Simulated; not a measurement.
Th54+, 36 electrons, occupied as [Kr].

Method: scalar-relativistic Kohn-Sham, exchange-only LDA, spin-polarised, spherical densities, point nucleus; computed with a radial shooting solver on a logarithmic mesh with Libxc functionals.

Energy parts (eV):
part                   energy
total              -658582.96
kinetic             778260.12
electron-nucleus  -1549212.21
Hartree             120957.98
exchange             -8588.85

Orbitals (lengths in bohr, moments of r in powers of bohr; <r^-3> diverges for s and p1/2):
\begin{tabular}{lrrr}
orbital & occ. & eigenvalue (eV) & <r^-3> \\ \hline
1s & 2 & -112936.6 & - \\
2s & 2 & -23342.00 & - \\
2p & 6 & -20014.90 & 43360 \\
3s & 2 & -7937.572 & - \\
3p & 6 & -7001.349 & 10810 \\
3d & 10 & -6194.028 & 1231 \\
4s & 2 & -3762.803 & - \\
4p & 6 & -3415.361 & 3704 \\
\end{tabular}

The highest occupied level is 4p at -3415.4 eV. For comparison, the ionisation energy in NIST's Atomic Spectra Database is 3375 eV (theoretical). In exact Kohn-Sham theory the highest level is minus the ionisation energy, but local and semilocal functionals leave it too shallow, through self-interaction and a potential that decays too fast; potentials with the right tail come closer. Summed over all electrons, <r^2> = 1.346 bohr^2, which gives a Langevin (diamagnetic) susceptibility term of -1.07 x 10^-6 cm^3/mol. The density falls to 0.001 e/bohr^3 at r = 0.82 bohr.

Beside tabulated values, note that scalar-relativistic runs lack spin-orbit coupling.

Time and hardware: the run behind this took 0.19 s on one thread (processor not recorded).
